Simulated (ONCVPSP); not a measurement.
Before and after: ONCV potential for Np

* Element: Np
* Generator: ONCVPSP 4.0.1
* Type: optimised norm-conserving Vanderbilt (ONCV)
* Functional: PBEsol
* Relativity: scalar-relativistic
* Frozen core: [Xe] 4f14 5d10
* Valence charge: 15
* Reference configuration: 5f4 6s2 6p6 6d1 7s1 (charge +1)
* Partial waves: 6s+7s: rc 2.00 bohr, ncon 3, nbas 8, qcut 5.7 1/bohr, 2 projectors; 6p: rc 2.10 bohr, ncon 5, nbas 10, qcut 4.2 1/bohr, 1 projector; 6d: rc 4.00 bohr, ncon 4, nbas 8, qcut 4.3 1/bohr, 3 projectors, debl 3.4 Ha; 5f: rc 1.70 bohr, ncon 5, nbas 9, qcut 8.8 1/bohr, local
* Local potential: the f channel
* Core correction: Teter function, fcfact 1.75, rcfact 1.65

All-electron outer shells of the reference configuration (PBEsol, scalar-relativistic, ld1.x):

| shell | level (eV) | outermost node (bohr) | outermost maximum (bohr) |
| --- | --- | --- | --- |
| 5d | -110.78 | 0.42 | 0.78 |
| 6s | -56.21 | 0.76 | 1.32 |
| 6p | -30.20 | 0.87 | 1.58 |
| 5f | -10.45 | 0.43 | 1.02 |
| 7s | -9.48 | 1.70 | 3.25 |
| 6d | -7.93 | 1.05 | 2.29 |

Change: functional LDA (Perdew-Zunger).

Cutoffs: the cutoffs (Ha) at which the residual kinetic energy of the hardest occupied pseudo-wave falls to 1 and 0.1 mHa per electron; they do not see the model core or the augmentation charge, which bear on the density cutoff. Errors are all-electron minus pseudo energies relative to the spin-unpolarised reference configuration.

**Question.** Predict the effect on cutoff, ghosts and configuration errors.

**Answer.** The potential gets neither clearly harder nor softer (37 Ha and 91 Ha → 37 Ha and 91 Ha); both files keep a bound ghost (p, s); of the 4 tests that both files solve, the error grows in 0 and shrinks in 2 by more than 15 % and 0.3 meV (median size 13.6 → 11.5 meV); the range in which the p phases agree narrows (upper end at the end of the scan → 2.2).

| quantity | base | changed |
| --- | --- | --- |
| cutoff, loose | 37 Ha | 37 Ha |
| cutoff, tight | 91 Ha | 91 Ha |
| loose cutoff by channel | s 12 Ha, p 27 Ha, d 4.9 Ha, f 37 Ha | s 12 Ha, p 27 Ha, d 4.9 Ha, f 37 Ha |
| bound ghosts | s, p | s, p |
| GHOST(+) flags under 300 eV | d at 194.7 eV | d at 194.0 eV |
| error for 5f4 6s2 6p6 6d1 7s2, meV [ΔE -6.86 → -7.05 eV] | -3.5 | -2.3 |
| error for 5f4 6s2 6p6 6d1 7s0, meV [ΔE 12.24 → 12.56 eV] | -21 | -19 |
| error for 5f4 6s2 6p6 6d0 7s0, meV [ΔE 30.55 → 31.13 eV] | -19 | -17 |
| error for 5f4 6s2 6p6 6d0 7s2, meV [ΔE -1.44 → -1.48 eV] | -7.7 | -5.5 |
| s: phases at 2.03 bohr within 0.05 rad from the reference energy up to (Ha; the scan ends near 5) | to the end of the scan | to the end of the scan |
| p: phases at 2.13 bohr within 0.05 rad from the reference energy up to (Ha; the scan ends near 5) | to the end of the scan | 2.2 |
| d: phases at 4.07 bohr within 0.05 rad from the reference energy up to (Ha; the scan ends near 5) | -0.1 | -0.1 |
| f: phases at 1.73 bohr within 0.05 rad from the reference energy up to (Ha; the scan ends near 5) | 1.4 | 1.4 |
| rms error of d²Exc/dni dnj with the model core, mHa | 2.08 | 2.31 |

 A true bound ghost makes a file unfit for plane-wave use even where its test errors are small: the radial tests pick states by their node count and pass the ghost by.

The phases are scanned on a grid, which can step over a narrow ghost, so a range of agreement may be shorter than given.

Of two timed runs behind this, the shorter took 6.8 s of wall time and the longer 7.7 s, on one thread (processor not recorded).
